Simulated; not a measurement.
```yaml
crystal:
  periodic: [true, true, true]
  atoms:
    - {symbol: O, position_ang: [-2.109797, 0.283662, 0.345011]}
    - {symbol: C, position_ang: [-0.818846, 0.260195, 0.000815]}
    - {symbol: S, position_ang: [-0.031794, 1.806680, -0.192172]}
    - {symbol: B, position_ang: [-0.124993, -1.015779, -0.327550]}
    - {symbol: Si, position_ang: [1.746344, -0.979956, -0.237357]}
    - {symbol: H, position_ang: [-2.455497, 1.184242, 0.333089]}
    - {symbol: H, position_ang: [-0.595011, 2.435183, 0.867339]}
    - {symbol: H, position_ang: [-0.738735, -2.019681, -0.532662]}
    - {symbol: H, position_ang: [2.583265, 0.139534, 0.263777]}
    - {symbol: H, position_ang: [2.628163, -2.145379, -0.517390]}
basis:
  gaussian: {orbitals: cc-pVTZ}
hamiltonian: {xc: {name: RPBE}}
scf: {lower_state_search: off}
```

```sh
$ dft run in.yaml --threads 4 --pin off --events-out ev --progress --plain --max-ram 10444MiB
```

Shortened log:

```
Error: YAML parse error: error: line 2 column 3: crystal: missing field `lattice` (a structure is typed as `lattice` and `atoms`, a molecule's as `atoms` in Å alone, or read from a run's directory, `checkpoint`)
 --> <input>:2:3
  |
1 | crystal:
2 |   periodic: [true, true, true]
  |   ^ crystal: missing field `lattice` (a structure is typed as `lattice` and `atoms`, a molecule's as `atoms` in Å alone, or read from a run's directory, `checkpoint`)
3 |   atoms:
4 |     - {symbol: O, position_ang: [-2.109797, 0.283662, 0.345011]}
  |
```

What is wrong with this run?

The molecule is marked periodic without a cell. The program refused the input.
